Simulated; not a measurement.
Reaction (substitution at a C–C bond): `CC#CCCCC` + `[SiH3][TeH]` → `CC[Te][SiH3]` + `CC#CCC`

Gas-phase electronic energies from the program, PBE0-D4/def2-TZVP geometries. CCSD(T)/CBS adds triple-zeta CCSD(T) − MP2 to the extrapolated MP2 energy (def2 sets, frozen cores). DFT in def2-TZVPP. Elements past krypton have def2 core potentials. For Te outer-core shells are correlated without core-valence functions, which leaves a few kJ/mol of doubt a bond. One conformer a species, not always the lowest.

`CC#CCCCC`:

```xyz
19

C    -2.253    1.630   -2.315
C    -1.183    1.528   -1.340
C    -0.297    1.450   -0.530
C     0.781    1.330    0.440
C     1.317   -0.096    0.576
C     0.285   -1.083    1.093
C     0.829   -2.496    1.201
H    -2.771    0.674   -2.432
H    -2.993    2.374   -2.010
H    -1.867    1.923   -3.294
H     1.596    2.003    0.152
H     0.427    1.680    1.417
H     1.688   -0.431   -0.398
H     2.180   -0.078    1.252
H    -0.072   -0.747    2.074
H    -0.586   -1.067    0.430
H     1.687   -2.541    1.877
H     1.159   -2.866    0.226
H     0.073   -3.189    1.579
```

`[SiH3][TeH]`:

Cartesian coordinates in Å:
```
Si 0.354 -0.469 -0.276
Te -1.455 0.495 1.145
H 1.697 -0.065 0.208
H 0.194 -1.939 -0.151
H 0.201 -0.064 -1.695
H -0.991 2.043 0.770
```

`CC[Te][SiH3]`:

Cartesian coordinates in Å:
```
C 1.898 0.666 1.046
C 0.829 0.212 0.075
Te -1.059 -0.065 1.100
Si -2.289 -0.739 -0.948
H 1.636 1.616 1.516
H 2.849 0.804 0.524
H 2.058 -0.068 1.839
H 1.081 -0.742 -0.385
H 0.657 0.949 -0.708
H -3.691 -1.006 -0.538
H -2.264 0.340 -1.971
H -1.703 -1.965 -1.551
```

`CC#CCC`:

```xyz
13

C     0.638   -2.349   -1.257
C     0.474   -1.159   -0.442
C     0.341   -0.176    0.237
C     0.159    1.023    1.041
C    -0.965    1.919    0.527
H     1.608   -2.349   -1.761
H    -0.138   -2.409   -2.024
H     0.578   -3.254   -0.648
H    -0.044    0.733    2.077
H     1.099    1.586    1.063
H    -0.764    2.245   -0.495
H    -1.917    1.385    0.527
H    -1.068    2.805    1.157
```

```tsv
species	BLYP energy (Eh)
`CC#CCCCC`	-273.86458
`[SiH3][TeH]`	-559.87161
`CC[Te][SiH3]`	-638.47736
`CC#CCC`	-195.26167
```

**Question.** Work out ΔE.

**Answer.** ΔE = (-638.47736) + (-195.26167) − (-273.86458) − (-559.87161) = -0.00284 Eh = -7.5 kJ/mol. CCSD(T)/CBS gives -4.9 kJ/mol.

Largest T1 diagnostic among the species: 0.011.

Leaving LDA and LC-ωPBE aside and taking each functional with its dispersion term where it has one, the values, not all of them listed here, spread over 12.3 kJ/mol, from BLYP-D4 to ωB97X-V. LDA lies +12.7 kJ/mol from PBE without D4. From BLYP to BHLYP (50 % exact exchange), in def2-TZVPP and without D4, ΔE moves by +10.3 kJ/mol.

Wall times of runs on species here (6 to 19 atoms): BLYP-D4/def2-TZVPP single point (4 runs), 1.6 to 4.1 s each on 2 to 4 threads, plus one NVIDIA H100 GPU for one of the runs; LC-wPBE/def2-TZVPP single point (2 runs), 2.1 to 4.9 s each on 2 to 4 threads, plus one NVIDIA H100 GPU for one of the runs; PBE0-D4/def2-TZVP relaxation (4 runs), 12 to 41 s each on 2 to 4 threads, plus one NVIDIA H100 GPU for one of the runs; PBE0-D4/def2-TZVP vibrational analysis (3 runs), 53 s to 5.2 min each on 2 to 4 threads. They ran on AMD EPYC 7R13 or Intel Xeon Platinum 8488C (where recorded). Some hosts and some GPUs were shared, and the program was a development build.
